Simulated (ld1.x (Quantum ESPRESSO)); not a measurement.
# samarium (Sm) PAW: all-electron and pseudo phase curves

ld1.x (Quantum ESPRESSO) 7.5 input, shortened:

```
&input
   title='Sm', zed=62., rel=0, dft='PBE', iswitch=3,
   config='[Xe] 4f5 5d1 6s0 6p0'
 /
 &inputp
   pseudotype=3, lpaw=.true., tm=.true., lloc=-1, rcloc=2.30,
   nlcc=.false.,
   which_augfun='GAUSS', rmatch_augfun=1.20
 /
6
5S  1  0   2.00   0.00  2.40  2.65  0.0
6S  2  0   0.00   0.00  2.40  2.65  0.0
5P  2  1   6.00   0.00  2.35  2.75  0.0
6P  3  1   0.00   0.00  2.35  2.75  0.0
5D  3  2   1.00   0.00  1.65  2.10  0.0
5D  3  2   0.00   2.20  1.65  2.10  0.0
 &test
   configts(1)='5s2 5p6 5d1 6s0 6p0'
 /
```

The phase is arctan(r·u′/u) with u = r·R(r), unwrapped; energies in Ry, scanned from -6 to 5 Ry. A pole is an energy at which the radial function vanishes at the test radius. The pseudo phase is shifted by a multiple of π to meet the all-electron one at the reference energy, and phase errors are pseudo minus all-electron; the curves can meet again beyond the range given. Levels narrower than the energy grid can be missing from the lists of poles.

```
channel  radius (bohr)  reference energy (Ry)  poles, all-electron       poles, pseudo  unbroken range about the reference energy with phases within 0.05 rad  phase error 1 Ry above the reference energy (rad)
      s           3.02                  -1.01          -3.94, 1.74         -3.94, 1.76                                                              below 4.6                                             +0.001
      p           3.02                  -0.76          -2.67, 2.74  -5.42, -2.67, 2.65                                                             above -5.3                                             -0.024
      d           3.02                  -1.15          -0.56, 4.75         -0.56, 4.65                                                        the whole range                                             -0.001
```

The ghost test of this file was not conclusive. Its overlap operator is not positive definite in a basis up to 400 Ry (lowest eigenvalue p -0.18), so the file is unfit for use: the generalised eigenproblem breaks down once the basis is large enough, and its test numbers describe a broken file.

Phases in the d channel:

| E (Ry) | all-electron | pseudo |
| --- | --- | --- |
| -6.00 | 1.420 | 1.420 |
| -5.48 | 1.411 | 1.411 |
| -4.96 | 1.400 | 1.400 |
| -4.44 | 1.386 | 1.386 |
| -3.92 | 1.369 | 1.369 |
| -3.40 | 1.344 | 1.344 |
| -2.88 | 1.307 | 1.307 |
| -2.36 | 1.240 | 1.240 |
| -1.84 | 1.065 | 1.065 |
| -1.32 | -0.197 | -0.197 |
| -0.80 | -1.455 | -1.456 |
| -0.28 | -1.651 | -1.651 |
| 0.24 | -1.764 | -1.765 |
| 0.76 | -1.902 | -1.904 |
| 1.28 | -2.214 | -2.217 |
| 1.80 | -3.338 | -3.340 |
| 2.32 | -4.244 | -4.244 |
| 2.84 | -4.486 | -4.487 |
| 3.36 | -4.588 | -4.590 |
| 3.88 | -4.648 | -4.651 |
| 4.40 | -4.689 | -4.694 |
| 4.92 | -4.723 | -4.731 |

Timing: the run behind this took 1.5 s of wall time on one thread (processor not recorded).
